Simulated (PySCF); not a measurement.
Fill in the blanks.

Species: C3H8B (charge -1).
Bonds: B1–C2, C2–C3, C3–C4, C2–C4. Hydrogens: H5, H6, H7 on B1; H8 on C2; H9, H10 on C3; H11, H12 on C4.

```tsv
property	level	value
point group	PBE0-D3(BJ)/def2-SVP	Cs
rotational constants A, B, C	PBE0-D3(BJ)/def2-SVP	?
HOMO energy	PBE0/pcSseg-1	?
LUMO energy	PBE0/pcSseg-1	5.75 eV
13C chemical shifts (computed TMS as zero) by class	GIAO PBE0/pcSseg-1	7.8 (C3/C4), 5.5 (C2) ppm
1H chemical shifts (computed TMS as zero) by class	GIAO PBE0/pcSseg-1	?
isotropic shieldings of nuclei other than C and H, by class	GIAO PBE0/pcSseg-1	?
largest of the computed one-bond spin–spin couplings (means over like bonds)	B3LYP/pcJ-1, spin–dipole term left out for some pairs	13C–1H +165.3 (C3–H10 and 1 like it), 13C–1H +153.7 (C3–H9 and 1 like it), 13C–1H +139.4 (C2–H8), 11B–1H +88.7 (B1–H5 and 2 like it), 13C–11B +56.0 (C2–B1), 13C–13C +13.4 (C3–C4), 13C–13C +12.1 (C2–C3 and 1 like it) Hz
core binding energies	ΔSCF SCAN, pcX-2 on the ionised atom, pcseg-1 elsewhere, spin-free X2C	B1s 187.5 (B1), C1s 284.6 (C2), C1s 285.6 (C3/C4) eV
```

The electronic properties come from PySCF, for the isolated species, density fitting. Isolated species at its PBE0-D3(BJ)/def2-SVP geometry, gas phase. NMR classes are plain means over equivalent atoms (diastereotopic ones count apart unless rotation or inversion swaps them), as if these changed places fast; in this geometry the members of some classes differ. No diffuse functions stand in pcJ-1 and pcSseg-1, which bears on an anion's orbital energies.

(1) Give the isotropic shieldings of nuclei other than C and H, by class.

(2) What are the rotational constants A, B, C?

(3) What is the HOMO energy?

(4) What are the 1H chemical shifts (computed TMS as zero) by class?

Answers

(1) 132 (B1) ppm.

(2) 15.171, 5.962, 5.281 GHz.

(3) -1.68 eV.

(4) 0.75 (H5/H6/H7), -0.34 (H9/H11), -0.61 (H10/H12), -0.65 (H8) ppm.

The rotational constants make it an asymmetric top with κ = (2B − A − C)/(A − C) = -0.86, nearer the prolate limit (−1). With B = h/(8π²I), that is 505.379 GHz u Å² over I, the principal moments of inertia are 33.3, 84.8 and 95.7 u Å² (most abundant isotopes).

Time and hardware: 4 timed runs behind this (inputs of 12 atoms) took 6.1 to 15 s of wall time each, on one thread (processor not recorded). For example: PBE0/pcSseg-1 NMR shielding, 6.1 s; PBE0-D3(BJ)/def2-SVP geometry optimisation, 9.8 s; B3LYP/pcJ-1 indirect spin-spin coupling, 13 s. This isn't a like-for-like benchmark.
